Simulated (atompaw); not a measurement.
Building the PAW (atompaw) potential for Ag (Z = 47) (LDA (PW92), scalar-relativistic).

- Element: Ag (Z = 47)
- Generator: atompaw 4.2.0.5
- Type: PAW
- Functional: LDA (PW92)
- Relativity: scalar-relativistic
- Frozen core: [Kr]
- Valence charge: 11
- Reference configuration: 4d10 5s1 5p0
- Partial waves: 5s (bound): rc 3.00 bohr; 5s channel at 3.7 Ry: rc 3.00 bohr; 5p (bound, empty): rc 3.00 bohr; 5p channel at 0.25 Ry: rc 3.00 bohr; 4d (bound): rc 3.00 bohr; 4d channel at 1.85 Ry: rc 2.25 bohr
- Local potential: bessel scheme, radius 2.80 bohr
- Core correction: smooth core density matched at 1.60 bohr
- Augmentation charge: sinc compensation charge, radius 2.70 bohr; PAW radius 3.00 bohr; waves and projectors: custom polynom gramschmidtortho

What the tests gave:

- Cutoffs needed: 12 Ry and 18 Ry (the cutoffs (Ry, on a coarse ladder) from which the occupation-weighted sum of valence levels, in a spherical-Bessel basis at the reference potential, stays within 10 and 1 mRy of its value at 400 Ry)
- Ghost test: no extra level below or beside the all-electron valence levels (s, p, d, f tested) (spherical-Bessel basis up to 400 Ry, 20 bohr box)
- Lowest eigenvalue of the overlap operator: 0.11 (s channel)
- Overlap eigenvalues printed by atompaw (projector basis): 0.0131, 0.0442, 0.735, 7.31, 8.53, 482
- Share of each valence orbital outside the PAW sphere: 5s 47 %, 5p 82 %, 4d 3 %

Generation and tests took about 11 s on one core of a shared server CPU.
